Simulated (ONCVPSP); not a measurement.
## Pseudopotential generation for Rh (Z = 45): ONCV, PBE, fully relativistic.

rhodium, optimised norm-conserving Vanderbilt (ONCV), made with ONCVPSP 4.0.1 (PBE, fully relativistic). Core [Ar] 3d10 4s2, reference 4p6 4d8.5 5s0.5. Waves: 5s: rc 2.15 bohr, ncon 3, nbas 7, qcut 2.5 1/bohr, 2 projectors, debl 2.7 Ha; 4p: rc 1.00 bohr, ncon 4, nbas 8, qcut 9.6 1/bohr, 2 projectors, debl 2.9 Ha; 4d: rc 0.40 bohr, ncon 4, nbas 8, qcut 21.1 1/bohr, 2 projectors, debl 1.6 Ha. Local part: polynomial inside 0.30 bohr (lpopt 5, dvloc0 3 Ha). Core correction: Teter function, fcfact 2.5, rcfact 1.65.

Open shells are filled in proportion to 2j + 1.

Does this generation succeed?

No. ONCVPSP 4.0.1 stopped with "oncvpsp_r: lschvkbb convergence ERROR, n= 3 l= 2": the bound-state solver with the separable projectors failed. The 4d radius of 0.40 bohr lies inside the outermost node of the all-electron wave at 0.46 bohr.

Run time: the ONCVPSP run behind this lasted 5.4 s of wall time on one thread (processor not recorded).
